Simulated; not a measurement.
Geometry optimisation, RKS PBE0-D4/6-31G* in the program.

Input:

```yaml
crystal:
  periodic: [false, false, false]
  atoms:
    - { symbol: Si, position_ang: [-0.74239, -0.129791, 0.255198] }
    - { symbol: H, position_ang: [1.507551, -0.311139, 1.659599] }
    - { symbol: Cl, position_ang: [2.474694, 0.327004, 1.001034] }
    - { symbol: C, position_ang: [-0.999401, 1.502688, -0.666234] }
    - { symbol: H, position_ang: [-2.032622, 1.538474, -1.043206] }
    - { symbol: H, position_ang: [-0.84593, 2.366552, -0.010126] }
    - { symbol: H, position_ang: [-0.34165, 1.597245, -1.536655] }
    - { symbol: F, position_ang: [-0.889052, -1.177132, -0.97991] }
basis:
  gaussian: { orbitals: "6-31G*" }
hamiltonian:
  xc: pbe0
  dispersion: d4
relax:
  f_tol: 0.03
  max_steps: 50
output:
  orbitals: {}
```

Command:

```bash
$ dft run input.yaml --threads 1 --pin off --max-ram 2048MiB --backend cpu --events-out ev --progress --plain --runs-dir out
```

Task: Where does it end, and by what steps?

Result: It converged. The force dipped under the threshold on the way, but the program's further checks kept it going. After 27 steps the energy has fallen by 0.144 eV; Cl3 moved furthest, 1.33 Å.

```csv
step,energy less start (eV),largest force component (eV/Å),accepted
0,0.0000,0.694,yes
1,0.0115,1.263,no
2,-0.0206,0.311,yes
3,-0.0332,0.119,yes
4,-0.0489,0.089,yes
5,-0.0684,0.095,yes
6,-0.0605,0.962,no
7,-0.0815,0.141,yes
8,-0.0890,0.278,yes
9,-0.1014,0.224,yes
10,-0.1147,0.225,yes
11,-0.1096,0.517,no
12,-0.1249,0.098,yes
13,-0.1321,0.112,yes
14,-0.1347,0.260,yes
15,-0.1293,0.406,no
16,-0.1394,0.181,yes
17,-0.1418,0.073,yes
18,-0.1421,0.092,yes
19,-0.1429,0.064,yes
20,-0.1431,0.082,yes
21,-0.1431,0.055,no
22,-0.1436,0.040,yes
23,-0.1440,0.019,yes
24,-0.1442,0.027,yes
25,-0.1441,0.052,no
26,-0.1443,0.021,yes
27,-0.1443,0.023,yes
```

```xyz
8
Properties=species:S:1:pos:R:3
Si -0.125 0.156 -0.163
H 1.725 -0.182 1.310
Cl 2.752 -0.344 2.117
C -1.177 1.581 -0.809
H -2.236 1.423 -0.555
H -0.859 2.546 -0.400
H -1.121 1.629 -1.906
F -0.828 -1.095 -0.914
```

Whether the end is a true minimum wasn't checked by a vibrational analysis.

The run took 93 s on 1 thread of Arm Neoverse V1, on a shared host, peak memory 0.17 GiB.
